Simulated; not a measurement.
`C[SiH2][GeH2][SH]` + H₂S → `[SH][GeH2][SH]` + `C[SiH3]`  (cleavage of the Ge–Si bond)

Computed with an electronic-structure code on PBE0-D4/def2-TZVP structures; ΔE is electronic, products minus reactants. CCSD(T)/CBS is the MP2 limit (def2-TZVPP, def2-QZVPP) plus CCSD(T) − MP2 in def2-TZVPP, frozen cores. This one scheme is used for every species. For Ge outer-core shells are correlated without core-valence functions, which leaves a few kJ/mol of doubt a bond. Scalar relativity is left out up to krypton. One conformer a species, not always the lowest.

`C[SiH2][GeH2][SH]`:

Z-matrix (Å, degrees):
```
C
Si 1 1.871
H 1 1.092 2 110.7
H 1 1.092 2 110.9 3 -120.3
H 1 1.092 2 110.1 3 119.5
Ge 2 2.381 1 109.7 3 -64.7
H 2 1.490 1 110.9 3 177.5
H 2 1.490 1 111.4 3 57.2
S 6 2.240 2 107.7 1 -56.7
H 6 1.539 2 113.1 1 56.6
H 6 1.542 2 114.2 1 -178.6
H 9 1.343 6 94.5 2 -55.9
```

H₂S:

Z-matrix (Å, degrees):
```
S
H 1 1.341
H 1 1.341 2 92.3
```

`[SH][GeH2][SH]`:

Z-matrix (Å, degrees):
```
Ge
S 1 2.222
S 1 2.222 2 114.1
H 1 1.531 2 105.7 3 115.6
H 1 1.535 2 109.1 3 -122.4
H 2 1.343 1 94.2 3 76.6
H 3 1.343 1 94.2 2 -76.1
```

`C[SiH3]`:

Cartesian coordinates in Å:
```
C 0.059 0.730 0.662
Si -0.053 -0.654 -0.592
H -0.924 1.170 0.842
H 0.725 1.521 0.308
H 0.446 0.360 1.614
H -0.963 -1.728 -0.110
H 1.287 -1.253 -0.835
H -0.578 -0.147 -1.889
```

```
            species  CCSD/def2-TZVPP energy (Eh)
`C[SiH2][GeH2][SH]`                  -2805.23845
                H₂S                   -398.92311
   `[SH][GeH2][SH]`                  -2873.49334
          `C[SiH3]`                   -330.67892
```

Problem. Work out ΔE.

Solution. ΔE = (-2873.49334) + (-330.67892) − (-2805.23845) − (-398.92311) = -0.01070 Eh = -0.29 eV. CCSD(T)/CBS gives -0.27 eV.

Largest T1 diagnostic among the species: 0.011.

The D4 term adds +0.05 eV with B3LYP and +0.03 eV with PBE0; it sums over pairs of atoms, weighted by their polarisabilities, and B3LYP, whose exchange is more repulsive, gets the larger term. In def2-TZVPP, CCSD(T) changes the Hartree–Fock value by +0.16 eV (the triples alone add +0.01 eV) and MP2 changes it by +0.11 eV.

B3LYP here is the variant with VWN-RPA as its local correlation; programs differ in this.

Wall-clock times of runs on species here (3 to 12 atoms): PBE0-D4/def2-TZVPP single point (4 runs), 0.25 to 5.5 s each on 2 to 4 threads; CCSD(T)/def2-QZVPP single point, 8 s on 2 threads; PBE0-D4/def2-TZVP relaxation (4 runs), 0.6 to 46 s each on 2 to 4 threads; CCSD(T)/def2-TZVPP single point (4 runs), 0.3 s to 5.3 min each on 2 to 4 threads; PBE0-D4/def2-TZVP vibrational analysis (3 runs), 2.9 to 44 s each on 2 to 4 threads; MP2/def2-QZVPP single point (2 runs), 9 to 37 s each on 4 threads. They ran on Arm Neoverse V1 or Arm Neoverse V2 (where recorded). Some hosts were shared with other jobs. The program was a development build.
